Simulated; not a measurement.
The structure below was handed to an optimiser as a first guess. [SH2F]+, start shape: T-shaped, trans H/H.

```xyz
4

S     -0.4258     0.0000     0.0000
H     -0.4258     0.0000     1.4300
H     -0.4258     0.0000    -1.4300
F      1.2775     0.0000     0.0000
```
Charge +1, spin multiplicity 1.

Calculation: frozen-core CCSD(T)/def2-TZVP, restricted.

After 7 energy evaluations the energy has fallen by 1.41 eV and the intended bonds are there, in a shape that is trigonal planar. The end point (C2v): first-order saddle, 1293i cm⁻¹. The lowest imaginary mode moves mainly H2, H3. The symmetry of the start probably held the run here.
Displaced along the imaginary mode, the structure relaxes by a further 2.00 eV and now the bonds are those of the previous point, in a shape that is pyramidal, angles summing to 292° (now against before: sorted bond angles differing by up to 36°). The end point (Cs): minimum.

Final geometry:
```xyz
4

S     -0.1007    -0.4261     0.0000
H     -0.6228     0.3459     0.9911
H     -0.6228     0.3459    -0.9911
F      1.3464     0.1249     0.0000
```

Bonds are judged by distance (1.2 times the sum of covalent radii, 1.32 for bridging hydrogen, 1.5 where pieces are held stiffly; atoms across a flat four-ring of two O, N, S or halogen bridges, and doubly bridged s-block atoms, are not joined).
